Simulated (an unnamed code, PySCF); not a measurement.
C₄H₉FSi, SMILES F[SiH]1CCCC1. Atoms are numbered in the order given.

```xyz
15

F     -0.6319     1.8790    -0.8946
Si    -0.2785     0.8677     0.3456
C      1.4415     0.1188     0.1546
C      1.1478    -1.2746    -0.4494
C     -0.1277    -1.8352     0.2104
C     -1.2343    -0.7527     0.1703
H     -0.5100     1.6517     1.5892
H      1.8999     0.0131     1.1544
H      2.1326     0.7201    -0.4557
H      1.9976    -1.9663    -0.3294
H      0.9760    -1.1728    -1.5360
H      0.0982    -2.0882     1.2618
H     -0.4509    -2.7714    -0.2732
H     -1.7286    -0.7405    -0.8175
H     -2.0221    -0.9180     0.9206
```
Charge 0, spin multiplicity 1.

Geometry optimised at B3LYP-D3(BJ)/def2-SVP. The values are those of a single conformer.

Two levels are set side by side: PBE-D3(BJ)/def2-SVP (unnamed code) and B3LYP-D3(BJ)/def2-SVP (unnamed code). Each level has its own optimised geometry; the coordinates shown are those of the second. Frequencies come from the Hessian of PySCF at each geometry. Differences are taken from unrounded values.

| quantity | B3LYP-D3(BJ) | PBE-D3(BJ) | PBE-D3(BJ) minus B3LYP-D3(BJ) |
|---|---|---|---|
| mean bond length (Å) | 1.358 | 1.365 | 0.007 |
| bond F1–Si2 (Å) | 1.639 | 1.651 | 0.012 |
| bond Si2–C3 (Å) | 1.886 | 1.893 | 0.007 |
| bond Si2–C6 (Å) | 1.889 | 1.896 | 0.007 |
| bond C3–C4 (Å) | 1.547 | 1.547 | 0.000 |
| bond C4–C5 (Å) | 1.542 | 1.543 | 0.002 |
| bond C5–C6 (Å) | 1.549 | 1.549 | 0.000 |
| bond Si2–H7 (Å) | 1.488 | 1.503 | 0.015 |
| bond C3–H8 (Å) | 1.105 | 1.113 | 0.008 |
| bond C3–H9 (Å) | 1.101 | 1.108 | 0.007 |
| bond C4–H10 (Å) | 1.102 | 1.110 | 0.008 |
| bond C4–H11 (Å) | 1.105 | 1.113 | 0.008 |
| bond C5–H12 (Å) | 1.105 | 1.113 | 0.008 |
| bond C5–H13 (Å) | 1.102 | 1.110 | 0.008 |
| bond C6–H14 (Å) | 1.105 | 1.112 | 0.008 |
| bond C6–H15 (Å) | 1.100 | 1.108 | 0.007 |
| highest harmonic wavenumber (cm⁻¹) | 3108 | 3057 | -50 |
| mean harmonic wavenumber (cm⁻¹) | 1384 | 1348 | -36 |
| zero-point energy (kcal/mol) | 77.17 | 75.15 | -2.02 |

GGA bonds tend to be longer and softer than those of functionals with exact exchange. Differences between two approximate levels are no errors against the true value.
